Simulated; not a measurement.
The numbers below are computed, except where a source is named.
Cm IV, configuration [Rn] 5f7 (the NIST ground configuration).

Code: a radial shooting solver on a logarithmic mesh with Libxc functionals. Model: scalar-relativistic Kohn-Sham, Wu-Cohen GGA, spin-polarised, spherical densities, point nucleus; open shells are filled with parallel spins first (spin-orbit coupling, left out, can overturn this in heavy ions).

Energy parts (eV):
part                       energy
total                  -849612.17
kinetic                1020703.44
electron-nucleus      -2168087.89
Hartree                 311591.81
exchange-correlation    -13819.54

Orbitals (lengths in bohr, moments of r in powers of bohr; r(max) is where P^2 peaks; r(90%) holds 90 % of the orbital's charge):
orbital  occ.  eigenvalue (eV)      <r^2>    r(max)   <1/r>  r(90%)
1s down     1        -128999.6  0.0002308  0.007487   133.4  0.0238
1s up       1        -128999.6  0.0002308  0.007487   133.4  0.0238
2s up       1        -24541.42   0.003431   0.04512   31.42  0.0840
2s down     1        -24541.40   0.003431   0.04512   31.42  0.0840
2p up       3        -20048.84   0.003149   0.03909   25.51  0.0830
2p down     3        -20048.81   0.003149   0.03909   25.51  0.0830
3s up       1        -6301.296    0.02200    0.1281   11.52   0.204
3s down     1        -6300.464    0.02200    0.1281   11.52   0.204
3p up       3        -5068.077    0.02405    0.1321   9.879   0.215
3p down     3        -5067.202    0.02404    0.1321   9.879   0.215
3d up       5        -4073.847    0.02010    0.1082   9.117   0.203
3d down     5        -4073.156    0.02010    0.1082   9.118   0.203
4s up       1        -1665.649     0.1006    0.2846   5.041   0.427
4s down     1        -1665.096     0.1006    0.2846   5.040   0.427
4p up       3        -1263.872     0.1190    0.3065   4.376   0.467
4p down     3        -1263.403     0.1190    0.3066   4.375   0.467
4d up       5        -885.8889     0.1291    0.3092   3.951   0.495
4d down     5        -885.3698     0.1291    0.3092   3.951   0.495
4f up       7        -494.1754     0.1251    0.2662   3.613   0.505
4f down     7        -493.3661     0.1249    0.2663   3.613   0.504
5s up       1        -399.0949     0.4205    0.5851   2.303   0.865
5s down     1        -396.4199     0.4183    0.5841   2.312   0.862
5p up       3        -272.5925     0.5393    0.6530   1.970   0.985
5p down     3        -269.1287     0.5360    0.6514   1.979   0.982
5d up       5        -146.4795     0.7369    0.7325   1.647    1.17
5d down     5        -142.3580     0.7332    0.7298   1.655    1.17
6s up       1         -81.6276      1.986     1.229  0.9925    1.89
6s down     1         -77.8106      2.028     1.234  0.9804    1.91
6p up       3         -50.8190      3.008     1.472  0.7881    2.35
6p down     3         -47.9601      3.125     1.489  0.7708    2.40
5f up       7         -32.2535      1.699    0.9183   1.111    1.88
5f down     0         -28.1922      1.825    0.9173   1.090    1.97

The highest occupied level is 5f up at -32.253 eV. The density falls to 0.001 e/bohr^3 at r = 3.43 bohr. Spin moment in Bohr magnetons: 7. Summed over all electrons, <r^2> = 50.09 bohr^2, which gives a Langevin (diamagnetic) susceptibility term of -39.7 x 10^-6 cm^3/mol.

The run behind this took 0.36 s of wall time on one thread (processor not recorded).
